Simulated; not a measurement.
Consider the cleavage of the Si–Si bond: `[SiH3][SiH]1[CH2][GeH2]1` + `O=C([SiH3])S` → `O=C([SiH3])S[SiH3]` + `[CH2]1[SiH2][GeH2]1`.

Isolated molecules relaxed with PBE0-D4/def2-TZVP; ΔE leaves out vibrations. CCSD(T)/CBS adds triple-zeta CCSD(T) − MP2 to the extrapolated MP2 energy (def2 sets, frozen cores). For Ge outer-core shells are correlated without core-valence functions, which leaves a few kJ/mol of doubt a bond. Scalar relativity is left out up to krypton. Each species was taken in one conformer, which may not be the lowest.

`[SiH3][SiH]1[CH2][GeH2]1`:

```xyz
12

Si   -0.857   -2.036   -0.058
Si   -0.637    0.201    0.524
C     0.048    1.374   -0.793
Ge    1.462    1.150    0.599
H     0.314   -2.401   -0.900
H    -2.100   -2.290   -0.836
H    -0.870   -2.894    1.156
H    -1.700    0.772    1.390
H     0.271    0.964   -1.775
H    -0.397    2.363   -0.858
H     2.705    0.389    0.136
H     1.761    2.408    1.414
```

`O=C([SiH3])S`:

Cartesian coordinates in Å:
```
O -1.393 1.139 -0.285
C -0.483 0.367 -0.425
Si 0.496 -0.320 1.086
S 0.062 -0.229 -2.018
H 1.558 -1.248 0.624
H 1.084 0.844 1.790
H -0.478 -1.021 1.954
H -0.846 0.469 -2.726
```

`O=C([SiH3])S[SiH3]`:

Z-matrix (Å, degrees):
```
Si
C 1 1.926
H 1 1.484 2 108.2
H 1 1.481 2 107.9 3 -120.6
H 1 1.484 2 108.2 3 118.8
S 2 1.790 1 114.8 3 -59.7
O 2 1.205 1 123.3 3 120.3
Si 6 2.159 2 95.5 1 179.9
H 8 1.479 6 110.5 2 -62.1
H 8 1.484 6 103.3 2 -180.0
H 8 1.479 6 110.5 2 62.1
```

`[CH2]1[SiH2][GeH2]1`:

```xyz
9

C     0.885    0.177   -0.462
Si   -0.233    0.855    0.889
Ge   -0.728   -1.011   -0.356
H     0.987    0.756   -1.377
H     1.827   -0.275   -0.164
H    -0.905    2.149    0.622
H     0.247    0.733    2.285
H    -0.441   -2.427    0.146
H    -1.638   -0.957   -1.583
```

```tsv
level	ΔE (eV)
SCS-MP2/def2-TZVPP	-0.54
CCSD/CBS(def2)	-0.49
```

**Question.** What does CCSD(T)/CBS give? (Best estimate.)

**Answer.** The calculation gave: -0.49 eV. The listed levels differ from it by -0.05, 0.00 eV.

Largest T1 diagnostic among the species: 0.017.

From PBE to PBE0 (25 % exact exchange), in def2-TZVPP and without D4, ΔE moves by −0.05 eV.

CCSD(T)/CBS has its own doubt, a few kJ/mol and more with outer-core shells, so smaller differences from it don't rank the levels.

Wall times of runs on species here (8 to 12 atoms): PBE0-D4/def2-TZVPP single point (4 runs), 3.4 to 4.5 s each; PBE0-D4/def2-TZVP relaxation (4 runs), 25 to 39 s each; PBE0-D4/def2-TZVP vibrational analysis (2 runs), 2 min each; CCSD(T)/def2-TZVPP single point (4 runs), 72 s to 3.9 min each. They ran on 2 to 4 threads of Arm Neoverse V1 or Arm Neoverse V2 (where recorded). Some hosts were shared with other jobs. The program was a development build.
